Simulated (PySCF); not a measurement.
Isomers C6H13N:

A. `NC1CCCCC1`
B. `C(CN=C)(C)(C)C`
C. `InChI=1S/C6H13N/c1-4-5-6(2,3)7/h4H,1,5,7H2,2-3H3`

Spectrum 1. 13C{1H} NMR (computed): δ 145.9 (CH), 123.7 (CH2), 53.6 (CH2), 51.6 (C), 32.2 (CH3).

Spectrum 2. 13C{1H} NMR (computed): δ 155.2 (CH2), 79.3 (CH2), 34.8 (C), 29.4 (CH3).

Spectrum 3. 13C{1H} NMR (computed): δ 55.6 (CH), 42.6 (CH2), 30.1 (CH2), 30.1 (CH2).

PySCF 2.14 calculation with PBE0/pcSseg-1 with gauge-including orbitals and geometry: GFN2-xTB; relativity neglected, a single conformation, no solvent, averaged over atoms made equivalent by symmetry, fast rotation or ring inversion.

References, each an isolated molecule treated in the same way: TMS for 13C. Shifts are as computed. Against solution values, carbons near 30 ppm lie about +3 ppm off and those near 130 ppm about +5 ppm. Of 1211 compounds with measured shifts, 218 miss one by over three times the rms of a fit or turn the order of signals round; such compounds aren't used in these exercises.

**Question.** Match each spectrum to its structure.

**Answer.** 1–C, 2–B, 3–A.

- Spectrum 1 (C): 5 13C signals; δC 145.9 is an alkene CH; δC 123.7 is a terminal =CH2 carbon.
- Spectrum 2 (B): 4 13C signals; δC 79.3 is an sp3 CH2 bonded to N; δC 34.8 is a quaternary sp3 carbon.
- Spectrum 3 (A): 4 13C signals; δC 55.6 is an sp3 CH bonded to N; δC 42.6 is an sp3 CH2 in a ring.

Time and hardware: 3 timed runs behind this (PBE0/pcSseg-1 NMR shielding; inputs of 20 atoms) took 20 to 49 s of wall time each, on one thread of Arm Neoverse V2 (where recorded). Some hosts were shared with other jobs.
